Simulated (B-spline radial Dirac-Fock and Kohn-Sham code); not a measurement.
## Kohn-Sham estimates against Dirac-Fock for the levels of Pu⁶⁺

System: Pu⁶⁺, configuration [Xe] 4f14 5d10 5f3 6s2 6p5.

The density-functional columns are spherical, spin-unpolarised Dirac-Kohn-Sham results without Breit or QED terms: −ε is minus the orbital energy of the initial state and ΔSCF the difference of two total energies. The reference in the last column comes from Dirac-Fock ΔSCF + Breit + QED. All numbers are from a radial finite-basis atomic code, in eV; a selection of levels is shown. For the 1s level of heavy atoms much of the gap between ΔSCF and the reference is the Breit and QED part, -794.1 eV here; for other levels the error of the functional can be larger.

| level | LDA −ε | LDA ΔSCF | PBE −ε | PBE ΔSCF | Dirac-Fock |
| --- | --- | --- | --- | --- | --- |
| 1s | 121858.4 | 122659.3 | 121946.9 | 122751.1 | 121867.4 |
| 2s | 23011.7 | 23168.6 | 23026.3 | 23182.8 | 23200.2 |
| 2p1/2 | 22242.0 | 22447.8 | 22249.4 | 22455.1 | 22353.2 |
| 2p3/2 | 17985.8 | 18143.7 | 17988.8 | 18146.4 | 18143.1 |
| 3s | 5907.1 | 5956.7 | 5910.9 | 5960.4 | 6028.6 |
| 3p1/2 | 5549.5 | 5603.4 | 5551.2 | 5604.9 | 5645.3 |
| 3p3/2 | 4563.4 | 4609.5 | 4564.0 | 4609.9 | 4661.4 |
| 3d3/2 | 3988.7 | 4044.0 | 3988.5 | 4043.7 | 4061.6 |
| 3d5/2 | 3790.8 | 3843.6 | 3790.5 | 3843.2 | 3866.9 |
| 4s | 1580.1 | 1603.7 | 1581.9 | 1605.5 | 1653.8 |
| 4p1/2 | 1416.7 | 1440.4 | 1417.5 | 1441.3 | 1479.4 |
| 4p3/2 | 1156.4 | 1178.1 | 1157.2 | 1178.8 | 1217.7 |
| 4d3/2 | 894.0 | 915.8 | 894.1 | 915.9 | 940.1 |
| 4d5/2 | 846.4 | 867.7 | 846.5 | 867.8 | 892.3 |
| 4f5/2 | 500.9 | 523.1 | 500.4 | 522.6 | 525.2 |
| 4f7/2 | 488.2 | 510.1 | 487.8 | 509.7 | 513.0 |
| 5s | 413.3 | 426.5 | 413.1 | 426.2 | 443.0 |
| 5p1/2 | 348.3 | 361.1 | 347.8 | 360.7 | 371.8 |
| 5d3/2 | 188.0 | 199.1 | 187.8 | 198.9 | 200.4 |
| 5d5/2 | 178.3 | 189.1 | 178.2 | 189.0 | 190.8 |
| 5f | 73.84 | 82.69 | 73.56 | 82.40 | 79.93 |
| 6s | 119.0 | 126.9 | 118.6 | 126.5 | 127.8 |
| 6p | 89.57 | 96.52 | 89.24 | 96.15 | 94.87 |

Q: Order the estimates of the K (1s) level by their distance from the Dirac-Fock value, nearest first.
A. PBE ΔSCF
B. PBE −ε
C. LDA −ε
D. LDA ΔSCF

A: C (8.9 eV), B (79.5 eV), D (792.0 eV), A (883.7 eV).

An eigenvalue near the reference for a deep level is a cancellation of errors: it lacks relaxation, carries self-interaction and omits Breit and QED terms.

Values without a named source are computed, but for edge energies of neutral atoms, which are taken from tables.
